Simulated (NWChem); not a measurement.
System: Al$_{2}$N$_{2}$H$_{4}$Cl$_{4}$; SMILES of its parts [Al]([Cl])([Cl])[NH2].[Cl][Al]([Cl])[NH2]

Excerpt of the output:

```
             Northwest Computational Chemistry Package (NWChem) 7.3.0
             --------------------------------------------------------

                             Geometry "geometry" -> ""
                             -------------------------

 Output coordinates in angstroms (scale by  1.889725989 to convert to a.u.)

  No.       Tag          Charge          X              Y              Z
 ---- ---------------- ---------- -------------- -------------- --------------
    1 Al                  13.0000     1.39742100     0.00000000     0.03017200
    2 Al                  13.0000    -1.39742100     0.00000000     0.03017200
    3 N                    7.0000     0.00000000     1.35083900     0.03043900
    4 H                    1.0000     0.00000000     1.96119000    -0.78976300
    5 H                    1.0000     0.00000000     1.96113500     0.85064700
    6 Cl                  17.0000     2.43969800     0.00000000     1.86541000
    7 Cl                  17.0000     2.43829400     0.00000000    -1.80591000
    8 N                    7.0000     0.00000000    -1.35083900     0.03043900
    9 H                    1.0000     0.00000000    -1.96119000    -0.78976300
   10 H                    1.0000     0.00000000    -1.96113500     0.85064700
   11 Cl                  17.0000    -2.43969800     0.00000000     1.86541000
   12 Cl                  17.0000    -2.43829400     0.00000000    -1.80591000

 Effective nuclear repulsion energy (a.u.)     900.4043810127

  xc_inp: hfexch multiplicative factor not found.

                                 NWChem DFT Module
                                 -----------------

 Summary of "ao basis" -> "ao basis" (spherical)
 ------------------------------------------------------------------------------
       Tag                 Description            Shells   Functions and Types
 ---------------- ------------------------------  ------  ---------------------
 Al                          6-31g*                  8       18   4s3p1d
 N                           6-31g*                  6       14   3s2p1d
 H                           6-31g*                  2        2   2s
 Cl                          6-31g*                  8       18   4s3p1d

            General Information
            -------------------
          SCF calculation type: DFT
          Wavefunction type:  closed shell.
          No. of atoms     :    12
          No. of electrons :   112
           Alpha electrons :    56
            Beta electrons :    56
          Charge           :     0
          Spin multiplicity:     1
          Use of symmetry is: off; symmetry adaption is: off
          Maximum number of iterations: 150
          AO basis - number of functions:   144
                     number of shells:    68
          Convergence on energy requested:  1.00D-06
          Convergence on density requested:  1.00D-05
          Convergence on gradient requested:  5.00D-04

              XC Information
              --------------
                     Hartree-Fock (Exact) Exchange  1.000

      Superposition of Atomic Density Guess
      -------------------------------------

 Sum of atomic energies:       -2432.10003892

      Non-variational initial energy
      ------------------------------

 Total energy =   -2434.654402
 1-e energy   =   -5159.216130
 2-e energy   =    1824.157347
 HOMO         =      -0.410969
 LUMO         =      -0.004442

     ---------------------------------------------
      Total Density - Mulliken Population Analysis
     ---------------------------------------------

    Atom       Charge   Shell Charges
 -----------   ------   -------------------------------------------------------
    1 Al  13    11.83   2.00  2.00  5.97  0.65  0.80  0.06  0.12  0.23
    2 Al  13    11.83   2.00  2.00  5.97  0.65  0.80  0.06  0.12  0.23
    3 N    7     8.19   2.00  0.80  2.60  0.85  1.93  0.01
    4 H    1     0.53   0.39  0.13
    5 H    1     0.53   0.39  0.13
    6 Cl  17    17.46   2.00  2.00  5.98  1.38  3.76  0.56  1.78  0.01
    7 Cl  17    17.47   2.00  2.00  5.98  1.38  3.76  0.56  1.78  0.01
    8 N    7     8.19   2.00  0.80  2.60  0.85  1.93  0.01
    9 H    1     0.53   0.39  0.13
   10 H    1     0.53   0.39  0.13
   11 Cl  17    17.46   2.00  2.00  5.98  1.38  3.76  0.56  1.78  0.01
   12 Cl  17    17.47   2.00  2.00  5.98  1.38  3.76  0.56  1.78  0.01

   convergence    iter        energy       DeltaE   RMS-Dens  Diis-err
 ---------------- ----- ----------------- --------- --------- ---------
 d= 0,ls=0.0,diis     1  -2433.3505275948 -3.33D+03  5.90D-03  5.56D-01
 d= 0,ls=0.0,diis     2  -2433.4377896159 -8.73D-02  1.52D-03  5.76D-02
 d= 0,ls=0.0,diis     3  -2433.4464158663 -8.63D-03  5.15D-04  4.06D-03
 d= 0,ls=0.0,diis     4  -2433.4471486720 -7.33D-04  1.05D-04  1.74D-04
 d= 0,ls=0.0,diis     5  -2433.4471751983 -2.65D-05  3.06D-05  1.38D-05
  Resetting Diis
 d= 0,ls=0.0,diis     6  -2433.4471781334 -2.94D-06  1.41D-05  1.02D-06
 d= 0,ls=0.0,diis     7  -2433.4471783779 -2.45D-07  1.75D-06  4.37D-08

         Total DFT energy =    -2433.447178377889
      One electron energy =    -5163.807462766021
           Coulomb energy =     1991.610529452916
    Exchange-Corr. energy =     -161.654626077527
 Nuclear repulsion energy =      900.404381012742

 Numeric. integr. density =        0.000000000000

                       DFT Final Molecular Orbital Analysis
                       ------------------------------------

 Vector   54  Occ=2.000000D+00  E=-4.603926D-01
              MO Center= -1.6D-12,  1.3D-13,  2.6D-02, r^2= 9.1D+00
   Bfn.  Coefficient  Atom+Function         Bfn.  Coefficient  Atom+Function
  ----- ------------  ---------------      ----- ------------  ---------------
    62      0.324815   6 Cl py               80      0.325579   7 Cl py
   116     -0.324815  11 Cl py              134     -0.325579  12 Cl py
    66      0.187924   6 Cl py               84      0.188392   7 Cl py
   120     -0.187924  11 Cl py              138     -0.188392  12 Cl py
    39     -0.176964   3 N  px               93      0.176964   8 N  px

 Vector   55  Occ=2.000000D+00  E=-4.594726D-01
              MO Center= -1.6D-11,  1.0D-15,  2.9D-02, r^2= 1.0D+01
   Bfn.  Coefficient  Atom+Function         Bfn.  Coefficient  Atom+Function
  ----- ------------  ---------------      ----- ------------  ---------------
    61      0.268741   6 Cl px               79     -0.269009   7 Cl px
   115     -0.268741  11 Cl px              133      0.269009  12 Cl px
    63     -0.232713   6 Cl pz               81     -0.232545   7 Cl pz
   117     -0.232713  11 Cl pz              135     -0.232545  12 Cl pz
    65      0.159256   6 Cl px               83     -0.159407   7 Cl px

 Vector   56  Occ=2.000000D+00  E=-4.562664D-01
              MO Center=  1.6D-11, -1.1D-16,  2.7D-02, r^2= 1.0D+01
   Bfn.  Coefficient  Atom+Function         Bfn.  Coefficient  Atom+Function
  ----- ------------  ---------------      ----- ------------  ---------------
    61      0.272790   6 Cl px               79     -0.273605   7 Cl px
   115      0.272790  11 Cl px              133     -0.273605  12 Cl px
    63     -0.233197   6 Cl pz               81     -0.233135   7 Cl pz
   117      0.233197  11 Cl pz              135      0.233135  12 Cl pz
    65      0.164211   6 Cl px               83     -0.164659   7 Cl px

 Vector   57  Occ=0.000000D+00  E= 1.002107D-01
              MO Center= -8.7D-13,  6.2D-12,  3.1D-02, r^2= 9.8D+00
   Bfn.  Coefficient  Atom+Function         Bfn.  Coefficient  Atom+Function
  ----- ------------  ---------------      ----- ------------  ---------------
    10      1.179082   1 Al s                28      1.179082   2 Al s
    42     -0.607087   3 N  s                96     -0.607087   8 N  s
    64     -0.391943   6 Cl s                82     -0.391244   7 Cl s
   118     -0.391943  11 Cl s               136     -0.391244  12 Cl s
    11      0.349206   1 Al px               29     -0.349206   2 Al px

 Vector   58  Occ=0.000000D+00  E= 1.128429D-01
              MO Center=  1.1D-12, -6.3D-12,  3.0D-02, r^2= 9.5D+00
   Bfn.  Coefficient  Atom+Function         Bfn.  Coefficient  Atom+Function
  ----- ------------  ---------------      ----- ------------  ---------------
    12      0.848196   1 Al py               30      0.848196   2 Al py
    42     -0.530944   3 N  s                96      0.530944   8 N  s
    66     -0.216306   6 Cl py               84     -0.216318   7 Cl py
   120     -0.216306  11 Cl py              138     -0.216318  12 Cl py
    62     -0.120252   6 Cl py               80     -0.120235   7 Cl py

 Vector   59  Occ=0.000000D+00  E= 1.395363D-01
              MO Center= -2.6D-12, -2.0D-13,  3.0D-02, r^2= 1.3D+01
   Bfn.  Coefficient  Atom+Function         Bfn.  Coefficient  Atom+Function
  ----- ------------  ---------------      ----- ------------  ---------------
    11      1.146754   1 Al px               29      1.146754   2 Al px
    10      0.542126   1 Al s                28     -0.542126   2 Al s
    64     -0.488685   6 Cl s                82     -0.488285   7 Cl s
   118      0.488685  11 Cl s               136      0.488285  12 Cl s
    67      0.289201   6 Cl pz               85     -0.289117   7 Cl pz

     ---------------------------------------------
      Total Density - Mulliken Population Analysis
     ---------------------------------------------

    Atom       Charge   Shell Charges
 -----------   ------   -------------------------------------------------------
    1 Al  13    11.94   2.00  2.00  5.98  0.59  1.04 -0.07  0.08  0.33
    2 Al  13    11.94   2.00  2.00  5.98  0.59  1.04 -0.07  0.08  0.33
    3 N    7     8.19   2.00  0.74  2.48  0.95  2.00  0.02
    4 H    1     0.56   0.47  0.09
    5 H    1     0.56   0.47  0.09
    6 Cl  17    17.37   2.00  2.00  5.98  1.34  3.61  0.61  1.82  0.01
    7 Cl  17    17.37   2.00  2.00  5.98  1.34  3.61  0.61  1.82  0.01
    8 N    7     8.19   2.00  0.74  2.48  0.95  2.00  0.02
    9 H    1     0.56   0.47  0.09
   10 H    1     0.56   0.47  0.09
   11 Cl  17    17.37   2.00  2.00  5.98  1.34  3.61  0.61  1.82  0.01
   12 Cl  17    17.37   2.00  2.00  5.98  1.34  3.61  0.61  1.82  0.01

     -------------------------------------------
      Total Density - Lowdin Population Analysis
     -------------------------------------------

    Atom       Charge   Shell Charges
 -----------   ------   -------------------------------------------------------
    1 Al  13    12.67   2.00  1.97  5.90  0.42  1.11  0.19  0.51  0.58
    2 Al  13    12.67   2.00  1.97  5.90  0.42  1.11  0.19  0.51  0.58
    3 N    7     7.57   1.99  0.70  2.35  0.57  1.94  0.03
    4 H    1     0.70   0.45  0.24
    5 H    1     0.70   0.45  0.24
    6 Cl  17    17.19   2.00  1.99  5.92  1.13  3.35  0.65  2.13  0.01
    7 Cl  17    17.19   2.00  1.99  5.92  1.13  3.35  0.65  2.13  0.01
    8 N    7     7.57   1.99  0.70  2.35  0.57  1.94  0.03
    9 H    1     0.70   0.45  0.24
   10 H    1     0.70   0.45  0.24
   11 Cl  17    17.19   2.00  1.99  5.92  1.13  3.35  0.65  2.13  0.01
   12 Cl  17    17.19   2.00  1.99  5.92  1.13  3.35  0.65  2.13  0.01

     Multipole analysis of the density
     ---------------------------------

     L   x y z        total         alpha         beta         nuclear
     -   - - -        -----         -----         ----         -------
     0   0 0 0     -0.000000    -56.000000    -56.000000    112.000000

     1   1 0 0      0.000000      0.000000      0.000000      0.000000
     1   0 1 0     -0.000000     -0.000000     -0.000000      0.000000
     1   0 0 1      0.001372     -3.169694     -3.169694      6.340760

     2   2 0 0    -82.630250   -854.239626   -854.239626   1625.849003
     2   1 1 0     -0.000000     -0.000000     -0.000000      0.000000
     2   1 0 1      0.000000      0.000000      0.000000      0.000000
     2   0 2 0    -55.304284   -100.736397   -100.736397    146.168510
     2   0 1 1     -0.000000     -0.000000     -0.000000      0.000000
     2   0 0 2    -75.871630   -452.049853   -452.049853    828.228075

                     NWChem Electrostatic Potential Fit Module
                     -----------------------------------------

 Atom parameters

 Number of atoms is                                   12
 Number of basis functions is                        144

 Grid parameters

 Maximum number of grid points is                  48711
 Number of grid points is                          48710
 Grid range                                     0.300000 nm
 Grid spacing                                   0.020000 nm
 Probe radius                                   0.070000 nm
 Atom radius factor                             1.000000

 Atomic radii

    1    0.100000
    7    0.140000
   13    0.195000
   17    0.169000
 FASTESP  F
  using M.O. file = ./job.movecs

    Atom              Coordinates                           Charge

                                                  ESP

    1 Al    0.139742    0.000000    0.003017    0.773810
    2 Al   -0.139742    0.000000    0.003017    0.773843
    3 N     0.000000    0.135084    0.003044   -0.549722
    4 H     0.000000    0.196119   -0.078976    0.259376
    5 H     0.000000    0.196114    0.085065    0.259642
    6 Cl    0.243970    0.000000    0.186541   -0.371361
    7 Cl    0.243829    0.000000   -0.180591   -0.371688
    8 N     0.000000   -0.135084    0.003044   -0.550897
    9 H     0.000000   -0.196119   -0.078976    0.260488
   10 H     0.000000   -0.196114    0.085065    0.259921
   11 Cl   -0.243970    0.000000    0.186541   -0.371786
   12 Cl   -0.243829    0.000000   -0.180591   -0.371628
                                            ------------
                                                0.000000

 Dipole moment                                  0.002970

 Quadrupole moment Qxx                        -33.283764
                   Qyy                         50.383207
                   Qzz                        -17.099443

 RMS deviation kJ/mol                           0.063002

 RRMS %                                        18.241650
```

Level: Hartree-Fock/6-31G* (spherical d). The geometry was optimised at PBE0/def2-SVP. No frequency run checked for a minimum.

Problem. Write an input that gives this output.

Solution. This is not unique; one that fits is the input that was run:
```
start job
memory heap 200 mb stack 900 mb global 1100 mb
geometry units angstroms noautosym nocenter noautoz
  Al     1.397421     0.000000     0.030172
  Al    -1.397421     0.000000     0.030172
  N      0.000000     1.350839     0.030439
  H      0.000000     1.961190    -0.789763
  H      0.000000     1.961135     0.850647
  Cl     2.439698     0.000000     1.865410
  Cl     2.438294     0.000000    -1.805910
  N      0.000000    -1.350839     0.030439
  H      0.000000    -1.961190    -0.789763
  H      0.000000    -1.961135     0.850647
  Cl    -2.439698     0.000000     1.865410
  Cl    -2.438294     0.000000    -1.805910
end
basis spherical
  * library 6-31g*
end
dft
  xc hfexch
  iterations 150
  mulliken
end
task dft energy
esp
  recalculate
  probe 0.07
  range 0.3
  factor 1.0
  spacing 0.02
end
task esp
```
